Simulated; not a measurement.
Shift of the 1s eigenvalue on ionisation to the NIST ground configuration of the next ion, ion minus parent (eV) across the periodic table, ions of charge +4 in their NIST ground configurations, period by period with the f blocks last; some elements are not shown. Calculated with a radial shooting solver on a logarithmic mesh with Libxc functionals: Dirac Kohn-Sham, PBE, spin-unpolarised, spherical densities, finite nucleus; open shells fill j = l - 1/2 first; Fermi nuclear charge, rms radius of each element as measured or else 0.836 A^(1/3) + 0.57 fm.

C -83.93  N -31.46  O -34.75  F -40.33  Ne -42.54
Mg -46.63  Al -48.65  Si -50.63  P -20.34  S -21.65  Cl -22.08  Ar -23.21
K -24.23  Ca -25.33  Sc -26.42  Ti -27.50  V -24.08  Cr -24.65  Mn -25.23  Fe -25.81  Co -26.31  Ni -26.88  Cu -27.45  Zn -28.02  Ga -28.58  Ge -29.14  As -17.57  Se -18.34  Br -17.74  Kr -18.42
Rb -18.82  Sr -19.47  Zr -20.76  Nb -17.35  Mo -17.84  Tc -18.35  Ru -18.86  Rh -19.24  Pd -19.74  Ag -20.25  Cd -20.75  In -21.26  Sn -21.76  Sb -14.66  Te -15.16  I -14.53  Xe -15.00
Cs -15.02  Ba -15.46  Lu -24.27  Hf -24.42  Ta -15.74  W -16.10  Re -16.46  Os -16.83  Ir -16.86  Pt -17.22  Au -17.58  Hg -17.95  Tl -18.31  Pb -18.67  Bi -14.12  Po -14.53  At -13.79  Rn -14.16
Fr -13.44  Ra -13.77  Lr -20.04  Rf -20.29  Db -14.04  Sg -14.32  Bh -14.60  Hs -14.88
La -15.90  Ce -16.34  Pr -22.69  Nd -16.61  Pm -16.77  Sm -23.04  Eu -17.11  Gd -17.29  Tb -17.47  Dy -17.66  Ho -17.84  Er -18.03  Tm -18.21  Yb -18.40
Ac -14.10  Th -14.42  Pa -17.30  U -17.53  Np -17.77  Pu -18.02  Am -18.28  Cm -18.54  Bk -18.53  Cf -18.79  Es -19.04  Fm -19.29  Md -19.55  No -19.79

Cost: 202 timed runs behind this took 0.02 to 2.6 s of wall time each (median 0.11 s), on one thread (processor not recorded).
